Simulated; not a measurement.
Reactions of `CCC(O)S`.

Computed with an electronic-structure code on PBE0-D4/def2-TZVP structures; ΔE is electronic, products minus reactants. CBS: MP2 limit from def2 TZ/QZ plus the TZ coupled-cluster correction, frozen cores. This one scheme is used for every species. For Se outer-core shells are correlated without core-valence functions, which leaves a few kJ/mol of doubt a bond. Scalar relativity is left out up to krypton. Each species was taken in one conformer, which may not be the lowest.

Q: Order these by ΔE at CCSD(T)/CBS, lowest first. (Estimate.)
A. `CCC(O)S` + `B[SeH]` → `B[Se]CC` + `OCS`
B. `CCC(O)S` + `CC(N)N` → `CNC(C)N` + `CC(O)S`
C. `CCC(O)S` + CH₄ → `CCC(C)S` + H₂O
D. `CCC(O)S` + H₂ → `CC(O)S` + CH₄

A: D (-0.61 eV), C (-0.35 eV), A (+0.20 eV), B (+0.40 eV).

Largest T1 diagnostic: 0.013, for `B[SeH]`.

Wall times of runs on species here: PBE0-D4/def2-TZVP vibrational analysis (9 runs), 0.15 s to 4.3 min each. They ran on 2 to 4 threads of various AMD EPYC and Intel Xeon processors (where recorded). Some shared hosts; development build.
